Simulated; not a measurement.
Consider the substitution at a C–Te bond: `CC(C)[Te]B(O)O` + `CCS` → `CCSC(C)C` + `OB(O)[TeH]`.

Computed with an electronic-structure code on PBE0-D4/def2-TZVP structures; ΔE is electronic, products minus reactants. CBS: MP2 limit from def2 TZ/QZ plus the TZ coupled-cluster correction, frozen cores. Functionals use def2-TZVPP. Elements past krypton have def2 core potentials. For Te outer-core shells are correlated without core-valence functions, which leaves a few kJ/mol of doubt a bond. Each species was taken in one conformer, which may not be the lowest.

```
         level  ΔE (eV)
       PBE0-D4     0.13
    r2SCANh-D4     0.12
       ωB97M-V     0.13
MP2/def2-QZVPP     0.24
```

(1) What does CCSD(T)/CBS give? (An estimate is asked.)

Largest T1 diagnostic among the species: 0.012.

Answers

(1) The program gave: +0.21 eV. The listed levels differ from it by -0.08, -0.09, -0.08, 0.03 eV.

At CCSD(T), def2-SVP lies −0.06 eV from the extrapolated value and def2-TZVPP −0.02 eV. From BLYP to BHLYP (50 % exact exchange), in def2-TZVPP and without D4, ΔE moves by −0.04 eV. Leaving LDA and LC-ωPBE aside and taking each functional with its dispersion term where it has one, the values, not all of them listed here, spread over 0.07 eV, from B97M-V to B2PLYP. LDA lies −0.05 eV from PBE without D4.

CCSD(T)/CBS has its own doubt, a few kJ/mol and more with outer-core shells, so smaller differences from it don't rank the levels.

Wall-clock times of runs on species here (7 to 18 atoms): PBE0-D4/def2-TZVPP single point (4 runs), 1.6 to 10 s each on 2 to 4 threads, plus one NVIDIA H100 GPU for 2 of the runs; PBE0-D4/def2-TZVP vibrational analysis (3 runs), 50 s to 2.9 min each on 2 to 4 threads, plus one NVIDIA H100 GPU for one of the runs. They ran on AMD EPYC 7R13 or Intel Xeon Platinum 8259CL (where recorded). Some hosts and some GPUs were shared, and the program was a development build.
